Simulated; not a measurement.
Te4+, 48 electrons, occupied as [Kr] 4d10 4f2 (not the ground configuration). Method: Dirac Kohn-Sham, PBE, spin-unpolarised, spherical densities, finite nucleus; open shells are shared between the two j in proportion to 2j + 1; Fermi nuclear charge, rms radius 4.7423 fm; computed with a radial shooting solver on a logarithmic mesh with Libxc functionals.

X-ray form factor f0, the Fourier transform of the density (f0(0) = 48):

sin(theta)/lambda (1/angstrom),f0 (electrons)
0.05,47.441
0.1,45.943
0.15,43.868
0.2,41.506
0.25,39.015
0.3,36.485
0.4,31.624
0.5,27.438
0.6,24.132
0.8,19.747
1,16.999
1.25,14.240
1.5,11.725
2,7.933

Time and hardware: the calculation behind this took 0.17 s on one thread (processor not recorded).
